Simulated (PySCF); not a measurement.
**Substituent effects on chemical shifts**

Parent skeleton `[CH:1]#[C:2][Si:3]1([CH3:4])[CH2:5][CH2:6][CH2:7]1`; one hydrogen on atom 6 is replaced by X. Hydrogens on one atom are averaged.

PySCF calculation with geometry: GFN2-xTB and σ from GIAO-PBE0/pcSseg-1; no relativistic terms, rapidly exchanging positions averaged, no solvent, one conformer.

References, each an isolated molecule treated in the same way: TMS for 13C and 29Si and 1H.

Parent (X = H): C1 104.6, C2 92.1, Si3 -8.4, C4 2.2, C5/C7 19.3, C6 19.1, H(C1) 2.11, H(C4) 0.40, H(C5)/H(C7) 1.55 ppm. Effects are Δδ = δ(X) − δ(H), positive for deshielding.

Q: Give Δδ (ppm) for X = NH2, F, CN, COOH, CH2CN, NHSiH3, N=CH2, SSiH3, CH2OH.

A: 
```tsv
X	SMILES	C1	C2	Si3	C4	C5/C7	C6	H(C1)	H(C4)	H(C5)/H(C7)
NH2	C#C[Si@]1(C)C[C@@H](N)C1	-1.0	+0.4	-20.9	-0.5	+9.3	+27.8	-0.09	+0.05	-0.01
F	C#C[Si@]1(C)C[C@H](F)C1	+0.1	-1.4	-27.4	-2.5	+10.8	+69.1	+0.00	+0.01	+0.51
CN	C#C[Si@]1(C)C[C@H](C#N)C1	+2.3	-2.4	-5.8	-1.1	+6.2	-2.0	+0.16	+0.07	+0.44
COOH	C#C[Si@]1(C)C[C@@H](C(=O)O)C1	+0.4	-0.6	-7.2	-1.0	+4.6	+14.2	+0.02	+0.10	+0.28
CH2CN	C#C[Si@]1(C)C[C@@H](CC#N)C1	-0.1	-0.7	-15.5	-1.9	+4.5	+9.5	-0.02	+0.16	+0.15
NHSiH3	C#C[Si@]1(C)C[C@@H](N[SiH3])C1	-0.7	-0.5	-26.5	-0.8	+15.6	+30.2	-0.11	+0.00	+0.16
N=CH2	C#C[Si@]1(C)C[C@@H](N=C)C1	-0.8	+0.5	-17.7	-1.0	+10.4	+45.4	-0.06	+0.09	+0.26
SSiH3	C#C[Si@]1(C)C[C@H](S[SiH3])C1	+0.4	-1.2	-16.3	-2.7	+12.4	+21.1	+0.03	+0.05	+0.40
CH2OH	C#C[Si@]1(C)C[C@H](CO)C1	+2.0	-1.0	-8.2	-1.0	+1.7	+15.7	+0.07	+0.02	+0.10
```

Q: Which position responds most, and to which substituents?

A: C6: from -2.0 ppm with CN to +69.1 ppm with F.

Time and hardware: 10 timed runs behind this (PBE0/pcSseg-1 NMR shielding; inputs of 17 to 22 atoms) needed 74 s to 3.5 min of wall time each (median 2.2 min), on one thread of Intel Xeon at 2.5 GHz. The hosts were shared, so the times are rough.
